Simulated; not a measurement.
Stretching the C1–Ga2 bond in CH5Ga (SMILES [CH3][GaH2]) (multiplicity 1 held, fragments rigid). Energies count from the point at 1.979 Å.
Geometry at that point (charge 0, multiplicity 1):
```csv
atom,x (Å),y (Å),z (Å)
C,-1.5610,-0.1228,0.0012
Ga,0.4126,0.0298,-0.0014
H,-1.9885,0.4992,-0.7883
H,-1.9013,-1.1488,-0.1314
H,-1.9536,0.2545,0.9494
H,1.0844,1.4547,0.0519
H,1.3352,-1.2460,-0.0469
```

R- and RO- levels are restricted; in cc, def2 and unpolarised 6-31G sets they are followed outwards from rest. Active spaces are followed from a long bond inwards. Curves can end on different states.

Correlated levels freeze the cores. Filled d and f shells under p-block atoms count as core.

The values were computed with an electronic-structure code (Gaussian orbitals). Values without a source in brackets are computed.

R-PBE/cc-pVTZ gives 4.622 eV for the energy at R = 6.334 Å.

Where do these levels fall relative to PBE: R-r2SCAN/cc-pVTZ, R-B3LYP/cc-pVTZ, R-wB97X-V/cc-pVTZ, R-MP2/cc-pVTZ, R-CCSD(T)/cc-pVTZ, SC-NEVPT2 on CASSCF(2,2)/cc-pVTZ, FIC-MRCISD+Q on CASSCF(2,2)/cc-pVTZ.

R-r2SCAN/cc-pVTZ 0.418; R-B3LYP/cc-pVTZ 0.412; R-wB97X-V/cc-pVTZ 2.132; R-MP2/cc-pVTZ -0.579; R-CCSD(T)/cc-pVTZ -1.306; SC-NEVPT2 on CASSCF(2,2)/cc-pVTZ -0.888; FIC-MRCISD+Q on CASSCF(2,2)/cc-pVTZ -0.938 eV. 3 of 7 lie above PBE; the widest gap is to R-wB97X-V/cc-pVTZ. With the bond pulled this far apart, CCSD(T) on a closed-shell reference breaks down: its value, below both multireference levels, is a failure of the method and not the bond's true energy, and the restricted MP2 and DFT values are not the bond's true energy either.

Doubts at one or more of the structures used: a restricted determinant that unrestricted orbitals would lower (R-PBE/cc-pVTZ, R-r2SCAN/cc-pVTZ, R-B3LYP/cc-pVTZ, R-wB97X-V/cc-pVTZ, R-MP2/cc-pVTZ, R-CCSD(T)/cc-pVTZ); other coupled-cluster roots lie near (R-CCSD(T)/cc-pVTZ).

The program is a code for electronic structure.
